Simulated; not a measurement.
Reactions of `CN[BH][GeH3]`.

Program: an electronic-structure code. Geometries: PBE0-D4/def2-TZVP. ΔE: electronic, gas phase. CCSD(T)/CBS adds triple-zeta CCSD(T) − MP2 to the extrapolated MP2 energy (def2 sets, frozen cores). This one scheme is used for every species. DFT in def2-TZVPP. B3LYP here is the variant with VWN-RPA as its local correlation; programs differ in this. For Br, Ge outer-core shells are correlated without core-valence functions, which leaves a few kJ/mol of doubt a bond. Scalar relativity is left out up to krypton. One conformer a species, not always the lowest.

| reaction | CCSD/CBS(def2) (eV) | B3LYP-D4 (eV) | ωB97M-V (eV) | HF/CBS(def2) (eV) | CCSD(T)/CBS(def2) (eV) |
| --- | --- | --- | --- | --- | --- |
| `CN[BH][GeH3]` + CH₃NH₂ → `C[NH][GeH3]` + `BNC` | -0.03 | -0.04 | -0.04 | -0.22 | -0.02 |
| `CN[BH][GeH3]` + `CC1=C[SiH2]1` → `CCC1=C[SiH2]1` + `N[BH][GeH3]` | -0.35 | -0.30 | -0.34 | -0.34 | -0.34 |
| `CN[BH][GeH3]` + `[GeH3][SiH2][GeH2][GeH3]` → `[GeH3][GeH2][SiH2][GeH2][GeH3]` + `BNC` | -0.47 | -0.51 | -0.49 | -0.46 | -0.47 |
| `CN[BH][GeH3]` + `BS` → `B[S][GeH3]` + `BNC` | -0.45 | -0.48 | -0.48 | -0.64 | -0.45 |
| `CN[BH][GeH3]` + `[NH2][Al]([F])[Br]` → `C[NH][Al]([F])[Br]` + `N[BH][GeH3]` | 0.13 | 0.11 | 0.11 | 0.07 | 0.14 |
| `CN[BH][GeH3]` + `OCF` → `CNBOCF` + GeH₄ | -1.13 | -1.18 | -1.20 | -1.40 | -1.11 |
| `CN[BH][GeH3]` + H₂ → `BNC` + GeH₄ | -0.29 | -0.29 | -0.31 | -0.64 | -0.23 |
| `CN[BH][GeH3]` + SiH₄ → `CNB[SiH3]` + GeH₄ | 0.12 | 0.08 | 0.09 | 0.04 | 0.12 |
| `CN[BH][GeH3]` + `BO` → `B[O][GeH3]` + `BNC` | -0.28 | -0.31 | -0.30 | -0.60 | -0.25 |
| `CN[BH][GeH3]` + `OCB(F)S` → `FB(S)[CH2][GeH3]` + `CNBO` | -2.33 | -2.28 | -2.32 | -2.45 | -2.31 |

Largest T1 diagnostic: 0.015, for `BS`.

Wall times of runs on species here (2 to 17 atoms): PBE0-D4/def2-TZVPP single point (24 runs), 0.05 to 7 s each on 2 to 6 threads, plus one NVIDIA H100 GPU for 2 of the runs; CCSD(T)/def2-TZVPP single point (24 runs), 0.1 s to 9.9 min each on 2 to 6 threads, plus one NVIDIA H100 GPU for 2 of the runs. They ran on various AMD EPYC, Arm Neoverse and Intel Xeon processors (where recorded). Some hosts and some GPUs were shared with other jobs. The program was a development build.
